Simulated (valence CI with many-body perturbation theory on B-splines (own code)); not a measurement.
Basis-set convergence for Cm⁸³⁺

Calculated by relativistic CI+MBPT: three valence electrons over a frozen Dirac-Fock core [Ne], a basis of 9 s, 9 p, 8 d, 6 f, 3 g, 1 h functions for each j, with the one-electron correlation potential Σ1, the two-electron term Σ2, the three-electron term Σ3, Breit, model QED; selected CI, second order for the rest (own B-spline code, finite nucleus).

The last digits are not significant, and no measured levels were compared; by estimate large intervals hold to a few tenths of a per cent, small ones and those within an open d or f shell to about a per cent.

The reference run has the lowest level (3s^2 3p1/2) J=1/2 and an ionisation energy of 12946.4 eV. Its largest variational space holds 8395 state functions.

Levels are named by their leading jj configuration (3d3/2^4 stands for four electrons in 3d with j = 3/2), which in mixed levels can hold well under half, so a name can repeat and another be missing. Letters in brackets count levels of one name in rising energy.

Changed runs:
A. basis 6 s, 6 p, 5 d, 3 f, 1 g
B. basis 5 s, 5 p, 4 d, 2 f

Excitation energies of the reference run in cm⁻¹, and shifts in cm⁻¹:

```
                     Level  Reference       A       B
        (3s 3p1/2^2) J=1/2    2111980     -61    -140
        (3s^2 3p3/2) J=3/2   10579500     -66    -162
(3s 3p1/2 3p3/2) J=3/2 [a]   12323900    -258    -787
    (3s 3p1/2 3p3/2) J=5/2   12537500     -43    -214
(3s 3p1/2 3p3/2) J=3/2 [b]   12716800     -54    -206
    (3s 3p1/2 3p3/2) J=1/2   12879800     -33     -47
        (3s^2 3d3/2) J=3/2   13273400    +271    +895
(3s 3p1/2 3d3/2) J=3/2 [a]   14663400    -157    -540
     (3p1/2^2 3p3/2) J=3/2   14878400    -116    -295
    (3s 3p1/2 3d3/2) J=5/2   14898200     +99    +118
    (3s 3p1/2 3d3/2) J=1/2   15220200    +195    +467
        (3s^2 3d5/2) J=5/2   15304700    +220    +587
    Ionisation energy (eV)    12946.4  -0.025  -0.087
```

Timing: 3 timed runs behind this took 13 to 24 s of wall time each, on one thread of Arm Neoverse N1. The hosts were shared with other jobs.
